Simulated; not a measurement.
TiF4(dme) (C₄H₁₀F₄O₂Ti) was relaxed with PBE0-D4 (def2-SVP) in these states: charge +1 doublet, neutral singlet. The geometries follow in no particular order.

A:

```xyz
21

Ti   -0.143   -1.062   -1.472
F     0.531   -2.101   -0.185
F    -0.740    0.545   -1.973
O     1.295    0.367   -0.362
C     1.725    1.513   -1.073
C     0.847    0.594    0.962
C    -0.655    0.794    0.968
O    -1.290   -0.337    0.400
C    -1.705   -1.335    1.314
H     2.594    1.961   -0.563
H     0.919    2.255   -1.180
H     2.023    1.170   -2.071
H     1.124   -0.300    1.541
H     1.364    1.466    1.396
H    -1.027    0.968    1.991
H    -0.936    1.655    0.343
H    -2.458   -0.917    2.003
H    -0.857   -1.751    1.879
H    -2.159   -2.136    0.718
F    -1.501   -2.055   -1.917
F     1.048   -1.293   -2.719
```

B:

| atom | x (Å) | y (Å) | z (Å) |
| --- | --- | --- | --- |
| Ti1 | 2.090 | 0.988 | -0.970 |
| F2 | 1.693 | 1.047 | 0.739 |
| F3 | 1.475 | -0.470 | -1.685 |
| O4 | -0.610 | 0.964 | -0.719 |
| C5 | -1.297 | 0.895 | -1.963 |
| C6 | -1.186 | 0.490 | 0.393 |
| C7 | -0.957 | -1.154 | 0.579 |
| O8 | 0.307 | -1.452 | 0.881 |
| C9 | 0.745 | -1.446 | 2.228 |
| H10 | -2.378 | 1.036 | -1.819 |
| H11 | -1.084 | -0.079 | -2.436 |
| H12 | -0.876 | 1.691 | -2.589 |
| H13 | -0.709 | 0.936 | 1.277 |
| H14 | -2.286 | 0.569 | 0.389 |
| H15 | -1.680 | -1.400 | 1.376 |
| H16 | -1.216 | -1.575 | -0.404 |
| H17 | -0.098 | -1.563 | 2.925 |
| H18 | 1.284 | -0.498 | 2.398 |
| H19 | 1.462 | -2.273 | 2.330 |
| F20 | 3.795 | 0.936 | -1.077 |
| F21 | 1.525 | 2.358 | -1.855 |

Question: Judge from the bond lengths which geometry belongs to which state (an estimate).

Answer: A is the neutral singlet (Ti1–O8 2.313 Å, Ti1–O4 2.312 Å, C6–C7 1.516 Å); B is the charge +1 doublet (Ti1–O8 3.544 Å, Ti1–O4 2.712 Å, C6–C7 1.670 Å).

Of two timed runs behind this (PBE0-D4/def2-SVP relaxation; inputs of 21 atoms), the shorter took 32 s of wall time and the longer 4.1 min, on 6 threads of Intel Xeon at 2.7 GHz. Launch command: `dft run in.yaml --threads 6 --pin off --events-out ev --progress --plain --max-ram 7833MiB`. The hosts were shared, so the times are rough. The program was a development build.
